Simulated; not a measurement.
`[OH][AlH][CH2][SeH]` → Al• + C• + 5 H• + O• + Se•  (atomization)

Program: an electronic-structure code. Geometries: PBE0-D4/def2-TZVP. ΔE: electronic, gas phase. CCSD(T)/CBS adds triple-zeta CCSD(T) − MP2 to the extrapolated MP2 energy (def2 sets, frozen cores). This one scheme is used for every species, atoms too. Functionals use def2-TZVPP. No spin–orbit coupling; open shells (•) take unrestricted orbitals. Spin–orbit coupling would lower the free atoms: a little for Al, C, O; clearly for Se. Bonds to Se are less sure, by a few kJ/mol each and by 10 to 20 or more in all where they break to atoms, as the def2 sets lack core-valence functions. Scalar relativity is left out up to krypton. Each species was taken in one conformer, which may not be the lowest. Close contacts that the SMILES don't draw, and that count in the energies: Se···Al 2.72 Å in `[OH][AlH][CH2][SeH]`.

| level | ΔE (kJ/mol) |
| --- | --- |
| BLYP-D4 | 2962.5 |
| r2SCANh-D4 | 2973.0 |
| r2SCAN0-D4 | 2941.3 |
| ωB97M-V | 2980.3 |
| B2PLYP | 2940.1 |
| revPBE | 2888.5 |
| LC-ωPBE | 2947.6 |
| CCSD(T)/def2-SVP | 2786.7 |

Q: What does CCSD(T)/CBS give? (Best estimate.)

A: The calculation gave: +2999.9 kJ/mol. The listed levels differ from it by -37.4, -26.9, -58.6, -19.6, -59.8, -111.4, -52.3, -213.2 kJ/mol.

Largest T1 diagnostic among the species: 0.018.

From BLYP to BHLYP (50 % exact exchange), in def2-TZVPP and without D4, ΔE moves by −69.2 kJ/mol: exact exchange takes away binding that semilocal exchange gives to molecules. Leaving LDA and LC-ωPBE aside and taking each functional with its dispersion term where it has one, the values, not all of them listed here, spread over 135.3 kJ/mol, from BHLYP-D4 to PBE-D4. LDA lies +408.0 kJ/mol from PBE without D4, its usual overbinding. In def2-TZVPP, CCSD(T) changes the Hartree–Fock value by +794.4 kJ/mol (the triples alone add +47.4 kJ/mol) and MP2 changes it by +840.3 kJ/mol; breaking electron pairs costs correlation energy, which Hartree–Fock lacks.

For atomizations the MP2-based limit and the directly extrapolated one differ by several kJ/mol either way, and by 10 to 25 for some Ge, Se and Sn compounds, so smaller differences from it don't rank the levels.

Wall times of runs on species here (9 atoms): BLYP-D4/def2-TZVPP single point, 2.1 s; LC-wPBE/def2-TZVPP single point, 2.5 s; CCSD(T)/def2-SVP single point, 4.6 s; r2SCANh-D4/def2-TZVPP single point, 5.5 s; PBE0-D4/def2-TZVP relaxation, 23 s; CCSD(T)/def2-TZVPP single point, 2.3 min. They ran on 4 threads of Arm Neoverse V1 (where recorded). Some hosts were shared, and the program was a development build.
